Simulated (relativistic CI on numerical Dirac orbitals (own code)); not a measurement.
Hs10+: sensitivity of the levels to the model

Base calculation: Dirac-Coulomb-Breit CI, orbitals from a KLI potential per configuration, a model potential for QED, unscaled Slater integrals.

Configurations in the expansion (outside the closed core [Xe] 4f14 5d10): 5f¹²6s²6p⁶, 5f¹⁴6s²6p⁴, 5f¹³6s²6p⁵, 5f¹²6s²6p⁵6d, 5f¹⁴6s6p⁵, 5f¹³6s²6p⁴6d, 5f¹⁴6p⁶, 5f¹³6s6p⁶, 5f¹³6s²6p⁴7s, 5f¹¹6s²6p⁶6d, 5f¹²6s²6p⁵6f, 5f¹²6s6p⁶6d, 5f¹³6s²6p⁴7p, 5f¹²6s²6p⁵7s, 5f¹³6s6p⁵6d, 5f¹³6p⁶7s. Levels of other configurations are missing.

Variants: (1) configuration mixing switched off. Shifts of the energy above 5f¹⁴6s²6p⁴ ³P2, in cm⁻¹, for the lowest level and the first level of each name with at least 55 % of one term (blank where a level changes its place among those of its configuration and J or its character, or is not in the variant):

```tsv
Level	Base	Δ(1)
5f¹⁴6s²6p⁴ ³P2	0	0
5f¹⁴6s²6p⁴ ¹S0	25670	+1879
5f¹³6s²6p⁵ ³F4	75578	+1748
5f¹³6s²6p⁵ ³G5	79671	+1246
5f¹³6s²6p⁵ ¹D2	95258	+1884
5f¹³6s²6p⁵ ³F3	108295	+1692
5f¹³6s²6p⁵ ³D1	125713	+1661
5f¹²6s²6p⁶ ³H6	172876	-1674
5f¹²6s²6p⁶ ³F4	179089	-2165
5f¹²6s²6p⁶ ³H5	207091	-1645
5f¹²6s²6p⁶ ³F3	214835	-1405
5f¹²6s²6p⁶ ³P0	226680	-1339
5f¹²6s²6p⁶ ³P2	231508	-875
5f¹²6s²6p⁶ ¹I6	238213	-1057
5f¹²6s²6p⁶ ³P1	241915	+515
5f¹²6s²6p⁶ ³H4	246561	-1257
5f¹⁴6s²6p⁴ ³P1	291328	-2156
5f¹⁴6s²6p⁴ ¹D2	304649	-1975
5f¹²6s²6p⁶ ¹S0	307774	+1034
5f¹³6s²6p⁵ ³D3	379256	+4137
5f¹³6s²6p⁵ ³G3	408732	+4204
5f¹³6s²6p⁴6d ³P°0	431266	-311
```

At this charge transitions that keep the count of f electrons are usually good to a few per cent. Terms inside the open d or f shell come out 10 to 20 % too wide with unscaled integrals. Levels and lines within the n = 5 or 6 shells can be off by up to 10 % or somewhat more, and those that change n by about 2 %, since core polarisation is missing. Levels that differ in their count of f electrons can be misplaced by several ten thousand cm⁻¹, since the correlation energy of f electrons is missing or only estimated; rates across such gaps can be off by orders of magnitude. The computed lowest level isn't the tabulated ground level, which NIST ASD gives as 5f12 3H6; for such ions that label comes from theory and may be the wrong one.

Ionisation energy from one configuration of each of the two ions, the ground ones as tabulated or assumed: base 203.096 eV. The NIST ASD value (theoretical) is 206.1 ± 2.4 eV.

LS names give the leading component of a level, which can be under half, so a name can repeat, a term be missing and a line seem to break the LS rules.

Cost: two timed runs behind this took 2.2 s of wall time each, on one thread (processor not recorded).
